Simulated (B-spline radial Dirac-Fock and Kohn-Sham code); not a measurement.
**Auger decay of the 4d3/2 hole in Cm⁴⁺**

System: Cm⁴⁺, configuration [Rn] 5f6.

Input of the calculation (task.json; shells as n, l, electrons):

```json
{"items": [{
  "Z": 96,
  "q": 4,
  "cfg": [[1, 0, 2], [2, 0, 2], [2, 1, 6], [3, 0, 2], [3, 1, 6], [3, 2, 10], [4, 0, 2], [4, 1, 6], [4, 2, 10], [4, 3, 14], [5, 0, 2], [5, 1, 6], [5, 2, 10], [5, 3, 6], [6, 0, 2], [6, 1, 6]],
  "A": 247,
  "rrms": 5.8153,
  "do": ["binding", "quiet", "decay"],
  "holes": ["K", "L1", "L2", "L3", "M1", "M2", "M3", "M4", "M5", "N1", "N2", "N3", "N4", "N5", "N6", "N7"]
}]}
```

Run with: `python xray_run.py task.json out`

Calculated with a B-spline atomic structure program, using a relativistic independent-particle model: LDA orbitals of the hole state, radiative multipoles to third order, Auger rates from the Coulomb interaction with a continuum orbital, Dirac-Fock energies. Kinetic energies are configuration averages from the vacuum level; the two-hole energies are estimated from single-hole states.

```
transition  kinetic energy (eV)  width (meV)  share (%)
   N4-N6O2                41.60          741       12.8
   N4-N7O2                55.32          111        1.9
   N4-N6O3                116.1          868       14.9
   N4-N7O3                130.2         56.2        1.0
   N4-N6O4                231.2          862       14.8
   N4-N6O5                242.5          902       15.5
   N4-N7O4                244.9          914       15.7
   N4-N6P1                314.4          170        2.9
   N4-O1O4                332.4         80.4        1.4
   N4-N6P2                340.9          133        2.3
   N4-N6P3                355.8          141        2.4
   N4-O2O4                409.7         57.9        1.0
   N4-O3O4                480.7          119        2.1
   N4-O4O4                594.6         78.5        1.4
   N4-O4O5                605.4          153        2.6
   N4-O4O7                727.2         51.3        0.9
```

Coster-Kronig rates are the weakest part of this model and often come out 1.5 to 2.5 times too large. The listed channels hold 94 % of the non-radiative rate. Summed by principal shells, of 5.80 eV in all: NNO 78.8 %, NOO 12.0 %, NNP 8.1 %, NOP 1.0 %.
